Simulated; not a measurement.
Harmonic frequencies (cm⁻¹) at PBE0-D4/def2-TZVP from the program: 110, 169, 198, 408, 421, 645, 658, 754, 842, 887, 921, 960, 1004, 1022, 1048, 1290, 1440, 1670, 2191, 2236, 3127, 3138, 3214, 3928.

Each molecule was computed in one conformer, which needn't be the lowest.

Q: Which molecule is it?
A. `C=C(O)[SiH3]`
B. `C=C[SiH2]O`
C. `OC1C[SiH2]1`
D. `O=CC[SiH3]`

A: B.

Wall times of runs on species here: PBE0-D4/def2-TZVP vibrational analysis (4 runs), 85 s to 4 min each. They ran on 2 threads of various Arm Neoverse and Intel Xeon processors (where recorded). Some shared hosts; development build.
